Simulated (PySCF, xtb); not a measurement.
C4H5NSi, SMILES [SiH2]1C(C#N)=CC1.

GFN2-xTB (xtb) at its own geometry gives an orbital gap of 3.50 eV and a dipole moment of 5.07 D.

Coordinates come from a B3LYP-D3(BJ)/def2-SVP optimisation. The structure was generated by enumeration, and PubChem lists no compound with its InChIKey, so it may never have been made.

Problem. What does PBE/def2-TZVP (PySCF) give? (The exact figures need the calculation; the answer reports its results.)

Solution. gap 4.35 eV (levels -6.99 and -2.64 eV), dipole 4.70 D.
